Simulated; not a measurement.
Reaction (ligand exchange at a B–N bond): `NB1NCO1` + HCl → `ClB1NCO1` + NH₃

Program: an electronic-structure code. Geometries: PBE0-D4/def2-TZVP. ΔE: electronic, gas phase. CCSD(T)/CBS adds triple-zeta CCSD(T) − MP2 to the extrapolated MP2 energy (def2 sets, frozen cores). This one scheme is used for every species. Functionals use def2-TZVPP. B3LYP here is the variant with VWN-RPA as its local correlation; programs differ in this. HSE06 is defined as in plane-wave codes. One conformer a species, not always the lowest.

| level | ΔE (kJ/mol) | difference from CCSD(T)/CBS |
| --- | --- | --- |
| PBE-D4 | 0.3 | -3.2 |
| revPBE-D4 | -0.5 | -4.0 |
| BLYP-D4 | 3.6 | 0.1 |
| r2SCAN-D4 | 1.9 | -1.6 |
| B97M-V | -0.1 | -3.6 |
| PBE0-D4 | 3.7 | 0.2 |
| B3LYP-D4 | 6.4 | 2.9 |
| r2SCANh-D4 | 3.1 | -0.4 |
| r2SCAN0-D4 | 4.9 | 1.4 |
| ωB97M-V | 5.8 | 2.3 |
| B2PLYP | 4.6 | 1.1 |
| PBE-QIDH | 3.7 | 0.2 |
| PBE | 0.4 | -3.1 |
| revPBE | -2.1 | -5.6 |
| BLYP | 3.8 | 0.3 |
| r2SCAN | 1.8 | -1.7 |
| PBE0 | 3.9 | 0.4 |
| B3LYP | 6.9 | 3.4 |
| r2SCANh | 3.1 | -0.4 |
| r2SCAN0 | 4.9 | 1.4 |
| HSE06 | 3.8 | 0.3 |
| BHLYP | 10.7 | 7.2 |
| CAM-B3LYP | 10.7 | 7.2 |
| LC-ωPBE | 7.7 | 4.2 |
| RPA@PBE/def2-TZVPP | 3.9 | 0.4 |
| HF/def2-SVP | 13.1 | 9.6 |
| MP2/def2-SVP | 1.4 | -2.1 |
| CCSD/def2-SVP | 5.5 | 2.0 |
| CCSD(T)/def2-SVP | 3.5 | 0.0 |
| HF/def2-TZVPP | 13.0 | 9.5 |
| MP2/def2-TZVPP | 0.5 | -3.0 |
| SCS-MP2/def2-TZVPP | 2.8 | -0.7 |
| CCSD/def2-TZVPP | 6.9 | 3.4 |
| CCSD(T)/def2-TZVPP | 4.1 | 0.6 |
| HF/def2-QZVPP | 13.4 | 9.9 |
| MP2/def2-QZVPP | 0.3 | -3.2 |
| SCS-MP2/def2-QZVPP | 2.8 | -0.7 |
| HF/CBS(def2) | 13.5 | 10.0 |
| MP2/CBS(def2) | -0.1 | -3.6 |
| CCSD/CBS(def2) | 6.3 | 2.8 |
| CCSD(T)/CBS | 3.5 | 0 |

Largest T1 diagnostic among the species: 0.013.

From r2SCAN to r2SCAN0 (25 % exact exchange), in def2-TZVPP and without D4, ΔE moves by +3.0 kJ/mol. Leaving LDA and LC-ωPBE aside and taking each functional with its dispersion term where it has one, the values, not all of them listed here, spread over 10.8 kJ/mol, from revPBE-D4 to CAM-B3LYP-D4. LDA lies +8.1 kJ/mol from PBE without D4.

CCSD(T)/CBS has its own doubt, a few kJ/mol and more with outer-core shells, so smaller differences from it don't rank the levels.

Wall times of runs on species here (2 to 10 atoms): revPBE-D4/def2-TZVPP single point (4 runs), 0.2 to 2.9 s each; PBE-D4/def2-TZVPP single point (4 runs), 0.25 to 3.6 s each; B3LYP-D4/def2-TZVPP single point (4 runs), 0.25 to 6 s each; r2SCAN-D4/def2-TZVPP single point (4 runs), 0.6 to 7.5 s each; PBE0-D4/def2-TZVP relaxation (4 runs), 0.65 to 67 s each; PBE0-D4/def2-TZVP vibrational analysis (4 runs), 1.5 s to 2.8 min each. They ran on 2 threads of various AMD EPYC and Arm Neoverse processors (where recorded). Some hosts were shared, so the times are rough. The program was a development build.
